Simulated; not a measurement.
The numbers below are computed, except where a source is named.
All-electron atom: Lv I in [Rn] 5f14 6d10 7s2 7p4 (a chosen configuration; the ground configuration is not known). Level of theory: Dirac Kohn-Sham, PBEsol, spin-unpolarised, spherical densities, finite nucleus; open shells fill j = l - 1/2 first; Fermi nuclear charge, rms radius 6.12 fm (estimated from 0.836 A^(1/3) + 0.57 fm) (a radial shooting solver on a logarithmic mesh with Libxc functionals).

Normalised radial functions P(r) = r R(r) (large component), r in bohr:

| r | 7p1/2 |
|---|---|
| 0.001858 | 0.0328 |
| 0.002559 | 0.0411 |
| 0.003552 | 0.0517 |
| 0.004892 | 0.0642 |
| 0.006791 | 0.0788 |
| 0.009352 | 0.0923 |
| 0.01288 | 0.1001 |
| 0.01788 | 0.0926 |
| 0.02462 | 0.0581 |
| 0.03418 | -0.0114 |
| 0.04707 | -0.0942 |
| 0.06481 | -0.1344 |
| 0.08998 | -0.0585 |
| 0.1239 | 0.1082 |
| 0.172 | 0.1755 |
| 0.2369 | -0.0207 |
| 0.3262 | -0.2456 |
| 0.4528 | -0.0783 |
| 0.6236 | 0.3079 |
| 0.8657 | 0.2857 |
| 1.192 | -0.2216 |
| 1.655 | -0.6817 |
| 2.279 | -0.7221 |
| 3.139 | -0.4785 |
| 4.357 | -0.2068 |
| 6 | -0.0575 |
| 8.329 | -0.0086 |
| 11.47 | -0.0006 |

7p1/2: eigenvalue -9.767 eV, 5 radial nodes at r = 0.0327, 0.101, 0.231, 0.482, 1.05 bohr, <r> = 2.37 bohr, 90 % of the charge inside 3.50 bohr.

Cost: the run behind this took 3.6 s of wall time on one thread (processor not recorded).
